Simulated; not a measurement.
**One elementary step**

Start structure (C₂H₉BrSi, closed shell), relaxed at PBE0-D4/def2-TZVP:

```xyz
13
angstrom
Si -0.2100 -0.0846 -0.8346
H 1.1612 0.4248 -1.1743
C -1.1229 1.2362 0.1198
C -0.0382 -1.6685 0.1403
H -0.8847 -0.3458 -2.1367
H 2.2362 0.8383 0.3012
Br 2.8138 1.0641 1.5901
H -1.2001 2.1590 -0.4594
H -2.1355 0.9049 0.3638
H -0.6066 1.4643 1.0555
H 0.4995 -1.4911 1.0750
H -1.0212 -2.0774 0.3875
H 0.5085 -2.4242 -0.4281
```

The step: C₂H₈Si (C[SiH2]C) + HBr → C₂H₇BrSi (C[SiH](C)Br) + H₂; bonds formed: Si1–Br7, H2–H6; bonds broken: Si1–H2, H6–Br7. Basis: def2-TZVPP and def2-QZVPP; cores frozen in the correlated methods. Filled d shells of the heavier atoms are correlated. The def2 sets are not built for correlating such inner shells, so the correlated values are less sure here. Extrapolation: Hartree–Fock as exp(−7.88 √X), correlation as X^−2.97. Energies below are by CCSD(T) at an estimated basis limit (MP2 extrapolated from triple and quadruple zeta, plus CCSD(T) − MP2 in triple zeta).

**Question.** What are the electronic barrier and the energy of the step, from the start structure to the end structure? (To be estimated.)

**Answer.** The calculation gives: Barrier 33.57 kcal/mol; step energy -20.12 kcal/mol (downhill); reverse barrier, their difference, 53.69 kcal/mol. Barrier and step energy count from the start structure, the reverse barrier from the end structure.

The saddle point: One imaginary mode of 615i cm⁻¹.
| pair | start (Å) | saddle (Å) | end (Å) |
| --- | --- | --- | --- |
| Si1–Br7 | 4.04 | 2.75 | 2.24 |
| H2–H6 | 1.87 | 0.86 | 0.75 |
| Si1–H2 | 1.50 | 1.77 | 4.16 |
| H6–Br7 | 1.43 | 1.95 | 3.28 |

Zero-point energy (harmonic, PBE0-D4): ZPE is 61.16 kcal/mol at the start and 61.15 kcal/mol at the saddle, so the barrier goes from 33.57 to 33.56 kcal/mol.

T1 diagnostic: at most 0.010.

For scale, one of the runs: CCSD(T)/def2-TZVPP, 278 basis functions, launched by `dft run in.yaml --threads 8 --pin off --events-out ev --progress --plain --max-ram 19148MiB`. Hardware: 8 CPU threads of an Arm Neoverse V2, shared host. Wall time 2.7 min; peak host memory 7.8 GiB.
